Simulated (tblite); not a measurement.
Question: Write Cartesian coordinates for InChI=1S/C3H10OS2Si2/c1-3(5)4-8-2-6-7/h2,8H2,1,7H3 as optimised with GFN2-xTB.

Answer: 
```
atom  x, y, z in Å
C1    -3.619    0.783   -1.009
C2    -2.812   -0.035   -0.060
S3    -3.471   -1.010    1.060
O4    -1.509    0.083   -0.187
Si5   -0.415   -0.741    0.751
C6     1.213   -0.084    0.052
S7     2.521   -0.953    0.977
Si8    4.239    0.060    0.187
H9    -3.360    1.836   -0.898
H10   -3.383    0.495   -2.033
H11   -4.679    0.641   -0.823
H12   -0.569   -0.362    2.151
H13   -0.553   -2.173    0.521
H14    1.347   -0.299   -1.005
H15    1.340    0.984    0.211
H16    5.364   -0.583    0.835
H17    4.106    1.475    0.521
H18    4.230   -0.111   -1.263
```

Any rigid rotation of these coordinates is as good. Atoms count from 1 in this order. Si8 (SiH3 silicon) is distorted tetrahedral (angles from 104.3° to 113.5°). The 2 C–S bonds span 1.624 Å (C2=S3, drawn double) to 1.823 Å (C6–S7, drawn single), a spread of 0.199 Å. Si5 (oxygen-bound silicon) is distorted tetrahedral (angles from 100.7° to 113.4°).

Bonds between heavy atoms (Å): C1–C2 1.491, C2=S3 1.624, C2–O4 1.315, O4–Si5 1.660, Si5–C6 1.889, C6–S7 1.823, S7–Si8 2.144.

Computed geometry: GFN2-xTB, gas phase.

Point group: near Cs, missed by 0.30 Å at most; the miss may be what the optimiser left on a soft mode. Its GFN2-xTB frequencies are all real (lowest 21 cm⁻¹). The numbers are those of one conformer (C1–C2–O4–Si5 -179°, C2–O4–Si5–C6 -179°, O4–Si5–C6–S7 -179°, Si5–C6–S7–Si8 -175°).

Wall times with 18 atoms in the input: GFN2-xTB harmonic vibrations run, 1.7 s; GFN2-xTB geometry optimisation, 3.3 s. They ran on one thread of Arm Neoverse N1. The times give a sense of scale, and aren't a controlled comparison. The hosts were shared with other jobs, which can slow a run.
